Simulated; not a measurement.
Consider the formal exchange of groups at the Se–C bond: `[AlH2][BH]C[SeH]` + `B1[SiH2]S1` → `[SeH][SiH]1BS1` + `C[BH][AlH2]`.

Computed with an electronic-structure code on PBE0-D4/def2-TZVP structures; ΔE is electronic, products minus reactants. CBS: MP2 limit from def2 TZ/QZ plus the TZ coupled-cluster correction, frozen cores. DFT in def2-TZVPP. For Se outer-core shells are correlated without core-valence functions, which leaves a few kJ/mol of doubt a bond. Scalar relativity is left out up to krypton. One conformer a species, not always the lowest. Close contacts that the SMILES don't draw, and that count in the energies: Se···Al 2.75 Å in `[AlH2][BH]C[SeH]`.

| level | ΔE (kJ/mol) |
| --- | --- |
| PBE-D4 | -86.3 |
| ωB97X-V | -87.2 |
| HF/CBS(def2) | -104.3 |
| MP2/CBS(def2) | -92.2 |

Q: What does CCSD(T)/CBS give? (An estimate is asked.)

A: The calculation gave: -87.7 kJ/mol. The listed levels differ from it by 1.4, 0.5, -16.6, -4.5 kJ/mol.

Largest T1 diagnostic among the species: 0.017.

In def2-TZVPP, CCSD(T) changes the Hartree–Fock value by +20.4 kJ/mol (the triples alone add +2.9 kJ/mol) and MP2 changes it by +15.9 kJ/mol. The D4 term adds +4.2 kJ/mol with B3LYP and +1.9 kJ/mol with PBE0; it sums over pairs of atoms, weighted by their polarisabilities, and B3LYP, whose exchange is more repulsive, gets the larger term.

B3LYP here is the variant with VWN-RPA as its local correlation; programs differ in this.

CCSD(T)/CBS has its own doubt, a few kJ/mol and more with outer-core shells, so smaller differences from it don't rank the levels.

Wall times of runs on species here (6 to 10 atoms): PBE-D4/def2-TZVPP single point (4 runs), 1.1 to 3.1 s each; wB97X-V/def2-TZVPP single point (4 runs), 2.8 to 12 s each; PBE0-D4/def2-TZVP relaxation (4 runs), 6 to 42 s each; CCSD(T)/def2-TZVPP single point (4 runs), 9.5 s to 1.9 min each. They ran on 2 to 4 threads of various AMD EPYC and Arm Neoverse processors. The hosts were shared with other jobs. The program was a development build.
